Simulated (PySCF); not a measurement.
Molecule: SMILES C[C@@H]1C[C@H]1[GaH2], C4H9Ga.

Geometry (Å), atoms numbered from 1 in this order:
```xyz
14

C    -1.9095   -0.5074    0.1938
C    -0.5447   -0.0706    0.6618
C     0.0057    1.2484    0.2510
C     0.6133   -0.0221   -0.3133
Ga    2.3832   -0.5035    0.4941
H    -2.6833   -0.1055    0.8469
H    -2.0968   -0.1572   -0.8191
H    -1.9856   -1.5940    0.2024
H    -0.3080   -0.3858    1.6801
H     0.5794    1.8036    0.9894
H    -0.5858    1.8721   -0.4046
H     0.3524   -0.2370   -1.3487
H     3.5960   -1.2626   -0.1824
H     2.5831   -0.0790    2.0065
```

Frames of a GFN2-xTB Langevin trajectory at 400 K; GIAO PBE0/pcSseg-1 shieldings in PySCF 2.14.0 with density-fitted response routines, gas phase, non-relativistic; equivalent atoms averaged within each frame.

Chemical shifts δ = σref − σ; 13C (σref 186.93), 1H (σref 31.72) against TMS, all at this level. The references are static minima.

Problem. How do the shifts (ppm) fluctuate along the trajectory?

Solution. 
```csv
time (fs),C4,C3,C1,C2,H13/H14,H6/H7/H8,H10,H12,H11,H9
optimised geometry,18.8,11.8,22.3,12.5,6.41,1.28,0.90,0.39,0.59,1.11
250,20.0,17.3,16.7,8.3,6.79,1.42,0.53,0.43,-0.14,-0.46
425,27.5,9.8,17.1,18.0,6.54,0.86,0.10,1.79,1.22,2.09
625,26.9,23.5,19.7,3.1,7.11,1.32,2.24,1.50,1.99,1.26
800,15.4,25.8,40.3,37.5,6.44,2.45,1.20,-0.76,2.40,3.73
1000,38.7,23.3,32.4,13.7,6.79,2.44,3.03,3.34,2.52,1.15
mean of frames,25.7,19.9,25.2,16.2,6.73,1.70,1.42,1.26,1.60,1.55
standard deviation,8.8,6.5,10.6,13.2,0.26,0.71,1.21,1.54,1.10,1.53
```

5 frames give an uncertainty of the mean of about the standard deviation over 2.2 at best, since frames this close in time may not be independent; classical motion lacks zero-point vibration, and the reference would need the same averaging.

Time and hardware: 6 timed runs behind this (PBE0/pcSseg-1 NMR shielding; inputs of 14 atoms) took 16 to 51 s of wall time each (median 34 s), on one thread of AMD EPYC (where recorded). Some hosts were shared, so the times are rough.
